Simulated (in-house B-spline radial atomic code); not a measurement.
Whole-atom quantities along the 85-electron series, configuration 1s2 2s2 2p6 3s2 3p6 3d10 4s2 4p6 4d10 4f14 5s2 5p6 5d10 6s2 6p1/2(2) 6p3/2(3). Breit and QED terms are first order and not part of the total energy; the density at the nucleus is averaged over the nuclear charge. Computed with a B-spline radial code for spherical atoms: Dirac-Hartree-Fock, jj configuration that fills j = l - 1/2 first, finite nuclei.

```
 ion   Z  E/Z² (Eh)  Σ<r²> (bohr²)  n(0)/Z³ (bohr⁻³)  Lamb diamagnetic shielding (ppm)  repulsion over attraction  Breit energy (eV)  self-energy (eV)  vacuum polarisation (eV)
  At  85    -3.1709         76.381            5.1027                           12167.8                    0.14337             748.41            660.57                   -139.93
 Rn+  86    -3.1911         64.874            5.2742                           12405.8                    0.14228             780.41            693.18                   -148.97
Fr2+  87    -3.2114         57.086            5.5233                           12646.8                    0.14113              813.5            727.24                   -158.72
Ra3+  88    -3.2317         51.231            5.7759                           12890.8                    0.13993             847.67            762.83                   -169.06
Ac4+  89     -3.252         46.573            6.0863                           13138.2                    0.13869             882.99            800.03                   -180.17
Th5+  90    -3.2724         42.733            6.3191                           13388.2                    0.13744             919.39            838.87                   -191.75
Pa6+  91    -3.2928         39.487             6.689                             13643                    0.13614             957.06             879.5                   -204.41
 U7+  92    -3.3132         36.693            6.9209                             13900                    0.13485             995.83            921.94                   -217.44
```

(1) With what power of Z does the column «self-energy (eV)» change over this range?

Results:

(1) A fit of the logarithm of its size against log Z from Z = 85 to 92 has slope 4.21. One-loop self-energy scales as Z⁴F(Zα), where F varies slowly.

Cost: 8 timed runs behind this took 1.1 to 1.9 s of wall time each (median 1.5 s), on one thread (processor not recorded).
